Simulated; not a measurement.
`CBCS` + H₂ → `BC` + CH₃SH at 298.15 K and 1 bar (hydrogenolysis of a B–C bond).

Isolated molecules relaxed with PBE0-D4/def2-TZVP; ΔE leaves out vibrations. CBS: MP2 limit from def2 TZ/QZ plus the TZ coupled-cluster correction, frozen cores. This one scheme is used for every species. One conformer a species, not always the lowest. Close contacts that the SMILES don't draw, and that count in the energies: S···B 2.15 Å in `CBCS`.

```csv
species,CCSD(T)/CBS energy (Eh),H − E (kJ/mol),S (J/(mol·K))
`CBCS`,-502.88901,245.6,310.6
H₂,-1.17544,35.1,130.4
`BC`,-65.83255,158.6,247.5
CH₃SH,-438.22835,133.0,253.2
```

H − E and S are ideal-gas, rigid-rotor, harmonic terms from PBE0-D4/def2-TZVP, for one conformer and one mirror image of each species. For small species the MP2-based limit differs from directly extrapolated CCSD(T) by up to some mEh (0.8 for H₂); such offsets cancel only in part. 1 Eh = 2625.50 kJ/mol, R = 8.31446 J/(mol·K).

Task: By hand: ΔE, ΔH, ΔS and ΔG.

Result: ΔE = (-65.83255) + (-438.22835) − (-502.88901) − (-1.17544) = 0.00355 Eh = 9.3 kJ/mol. Δ(H − E) = 158.6 + 133.0 − 245.6 − 35.1 = 10.9, so ΔH = 20.2 kJ/mol. ΔS = 247.5 + 253.2 − 310.6 − 130.4 = 59.7 J/(mol·K). ΔG = 20.2 − 298.15 × (59.7)/1000 = 2.4 kJ/mol.

Task: By hand: the equilibrium constant, and the temperature at which ΔG would vanish if ΔH and ΔS stayed fixed.

Result: log₁₀ K = −ΔG/(RT ln 10) = -0.4. ΔG = 0 at ΔH/ΔS = 338 K.

TΔS isn't small against ΔH here. The sign of ΔG lies within the doubt. A doubt of 5 kJ/mol in ΔE shifts log₁₀ K by 0.9 here. Other conformers and mirror images would add mixing entropy, several J/(mol·K) or more a flexible species. These are equilibria of isolated gas molecules and say nothing of rates. Largest T1 diagnostic: 0.011 (customary marks: 0.02 for closed shells, 0.045 for open ones).

Wall-clock times of runs on species here (2 to 11 atoms): PBE0-D4/def2-TZVP relaxation (4 runs), 0.15 to 40 s each; PBE0-D4/def2-TZVP vibrational analysis (4 runs), 0.15 s to 3.7 min each. They ran on 2 to 4 threads of Arm Neoverse V1 or Intel Xeon 6975P-C (where recorded). Some hosts were shared, and the program was a development build.
